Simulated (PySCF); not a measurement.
Work out the structure from these simulated measurements.

Formula: C2H8GaN.

| Property | Result |
| --- | --- |
| Dipole | 0.67 D [wB97X-D/def2-SVPD] |
| Rotational structure | rotational constants A, B, C: 8.832, 2.944, 2.272 GHz [PBE0-D3(BJ)/def2-SVP] |
| XPS | C1s 291.3 (×2), N1s 404.0 eV [ΔSCF SCAN, pcX-2 on the ionised atom, pcseg-1 elsewhere, spin-free X2C] |
| 1H NMR | chemical shifts (computed TMS as zero) by class: 5.08 (2 H), 2.99 (6 H) ppm [GIAO PBE0/pcSseg-1] |
| 13C NMR | chemical shifts (computed TMS as zero) by class: 45.4 (2 C) ppm [GIAO PBE0/pcSseg-1] |
| NMR, other nuclei | isotropic shieldings of nuclei other than C and H, by class: 146 (1 N), 1312 (1 Ga) ppm [GIAO PBE0/pcSseg-1] |
| Triplet | lowest triplet excitation (Tamm–Dancoff): 4.00 eV [TDA wB97X-D/def2-SVPD] |

Electronic properties: PySCF, gas phase, density fitting. Levels stand in brackets. Isolated species at its PBE0-D3(BJ)/def2-SVP geometry, gas phase. Relativistic effects, spin–orbit coupling among them, are left out (core-ionisation runs apart) although an element past zinc is present. Each NMR value is the plain mean over a class of atoms that symmetry, rotation or inversion makes alike.

Problem. Propose a structure and show how it fits.

Solution. Numbering: `[CH3:1][N:2]([CH3:3])[GaH2:4]`. 2 carbons fall into 1 class: N-methyl carbon [C1/C3] (45.4 ppm, 2 C). Hydrogen classes from least to most shielded: 2 H on a gallium bonded to N and 2 H, Ga4 (5.08 ppm), 6 H on 2 N-methyl carbons, C1/C3 (2.99 ppm, a mean of values up to 0.8 ppm apart in this geometry). The other shieldings belong to: 146 ppm, nitrogen bonded to 2 C and Ga [N2]; 1312 ppm, gallium bonded to N and 2 H [Ga4]. The core levels belong to: C1s 291.3 eV, N-methyl carbon [C1/C3]; N1s 404.0 eV, nitrogen bonded to 2 C and Ga [N2]. No core level of Ga was computed. The optimised geometry has point group C2v and is an asymmetric top. Structure: `C[N](C)[GaH2]`. The assignments are read from this structure; whether some other isomer fits the data as well wasn't checked. NMR values of atoms bound to Ga lack the spin–orbit term that these neighbours bring.

Timing: 4 timed runs behind this (inputs of 12 atoms) needed 50 s to 2.3 min of wall time each, on one thread (processor not recorded). Among them: PBE0/pcSseg-1 NMR shielding, 50 s; PBE0-D3(BJ)/def2-SVP geometry optimisation, 72 s; TDDFT wB97X-D/def2-SVPD, 2.3 min. The times give a sense of scale, and aren't a controlled comparison.
